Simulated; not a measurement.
Calculated with an electronic-structure code (gas phase, PBE0-D4/def2-TZVP geometries, no zero-point term in ΔE). CCSD(T)/CBS is the MP2 limit (def2-TZVPP, def2-QZVPP) plus CCSD(T) − MP2 in def2-TZVPP, frozen cores. This one scheme is used for every species. DFT in def2-TZVPP. B3LYP here is the variant with VWN-RPA as its local correlation; programs differ in this. HSE06 is defined as in plane-wave codes. Elements past krypton have def2 core potentials. For I outer-core shells are correlated without core-valence functions, which leaves a few kJ/mol of doubt a bond. Each species was taken in one conformer, which may not be the lowest.

`C#C[O][AlH][CH3]` + HI → `[CH3][AlH][I]` + `C#CO`  (ligand exchange at the Al–O bond)

```
             level  ΔE (kcal/mol)  difference from CCSD(T)/CBS
       LDA (SPW92)            0.3                          0.9
         revPBE-D4           -0.2                          0.4
           BLYP-D4            3.2                          3.8
         r2SCAN-D4            0.4                          1.0
            B97M-V            2.6                          3.2
           PBE0-D4           -1.6                         -1.0
          B3LYP-D4            2.1                          2.7
        r2SCANh-D4            0.0                          0.6
        r2SCAN0-D4           -0.7                         -0.1
          HSE06-D4           -1.8                         -1.2
          BHLYP-D4            0.9                          1.5
           ωB97X-V            0.4                          1.0
           ωB97M-V            0.2                          0.8
            B2PLYP            1.3                          1.9
            revPBE           -1.4                         -0.8
              BLYP            2.7                          3.3
            r2SCAN            0.3                          0.9
              PBE0           -1.8                         -1.2
             B3LYP            1.8                          2.4
           r2SCANh           -0.2                          0.4
           r2SCAN0           -0.8                         -0.2
             HSE06           -2.0                         -1.4
             BHLYP            1.2                          1.8
         CAM-B3LYP            2.6                          3.2
           LC-ωPBE           -0.5                          0.1
       HF/def2-SVP           -1.1                         -0.5
      MP2/def2-SVP            0.3                          0.9
     CCSD/def2-SVP            0.8                          1.4
  CCSD(T)/def2-SVP            0.9                          1.5
     HF/def2-TZVPP           -0.5                          0.1
    MP2/def2-TZVPP           -0.3                          0.3
SCS-MP2/def2-TZVPP            0.7                          1.3
   CCSD/def2-TZVPP            0.8                          1.4
CCSD(T)/def2-TZVPP            0.7                          1.3
     HF/def2-QZVPP            0.1                          0.7
    MP2/def2-QZVPP           -0.9                         -0.3
SCS-MP2/def2-QZVPP            0.1                          0.7
      HF/CBS(def2)            0.1                          0.7
     MP2/CBS(def2)           -1.7                         -1.1
    CCSD/CBS(def2)           -0.5                          0.1
       CCSD(T)/CBS           -0.6                            0
```

Largest T1 diagnostic among the species: 0.013.

At CCSD(T), def2-SVP lies +1.5 kcal/mol from the extrapolated value and def2-TZVPP +1.3 kcal/mol. From r2SCAN to r2SCAN0 (25 % exact exchange), in def2-TZVPP and without D4, ΔE moves by −1.1 kcal/mol. Leaving LDA and LC-ωPBE aside and taking each functional with its dispersion term where it has one, the values spread over 5.0 kcal/mol, from HSE06-D4 to BLYP-D4. LDA lies +1.2 kcal/mol from PBE without D4.

CCSD(T)/CBS has its own doubt, a few kJ/mol and more with outer-core shells, so smaller differences from it don't rank the levels.

Wall times of runs on species here (2 to 10 atoms): BLYP-D4/def2-TZVPP single point (4 runs), 0.3 to 3.2 s each on 2 to 4 threads; CCSD(T)/def2-SVP single point (4 runs), 0.3 to 6 s each on 2 to 4 threads; r2SCAN-D4/def2-TZVPP single point (4 runs), 0.8 to 7.5 s each on 2 to 4 threads; HSE06-D4/def2-TZVPP single point, 2.6 s on 2 threads; PBE0-D4/def2-TZVP relaxation (4 runs), 2 to 43 s each on 2 to 4 threads; PBE0-D4/def2-TZVP vibrational analysis (4 runs), 3.6 s to 3.7 min each on 2 to 4 threads. They ran on Arm Neoverse V1 or Arm Neoverse V2 (where recorded). Some hosts were shared, and the program was a development build.
